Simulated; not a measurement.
Species: CH3N, charge 0, singlet.
wB97X-D3(BJ)/def2-SVP geometry:
```xyz
5

N     -0.2765     0.0041    -0.3877
C      0.2183     0.3125     0.6669
H      0.2311    -1.3600    -1.2264
H     -0.6230    -0.3562    -1.2915
H      1.0177    -0.1875     1.2300
```
Charge 0, spin multiplicity 1.

Hartree-Fock and MP2 correlation energies in hartree. Open shells are spin-unrestricted; no spin-orbit coupling. Cores are frozen in correlated methods. No relativity. The T1 diagnostic of CH3N (saddle point or complex, singlet) reaches 0.033 in the sets run. The restricted determinant of CH3N (saddle point or complex, singlet) is unstable towards broken spin symmetry in at least one set run.

```
basis    X      E(HF)  E(corr, MP2)
-------  -  ---------  ------------
cc-pVTZ  3  -93.85309      -0.40373
cc-pVQZ  4  -93.86014      -0.42817
cc-pV5Z  5  -93.86193      withheld
```

Q: Fit E(corr) = E∞ + A/X³ to X = 3 and 4, predict X = 5, and compare with the run.

A: A = (-0.40373 - (-0.42817))/(1/27 - 1/64) = 1.1414; E∞ = -0.42817 - A/64 = -0.44600; at X = 5, E∞ + A/125 = -0.43687. The run gave -0.43766, 0.79 mEh below the prediction. The same form on X = 4 and 5 gives E∞ = -0.44762, 1.61 mEh below the first estimate.
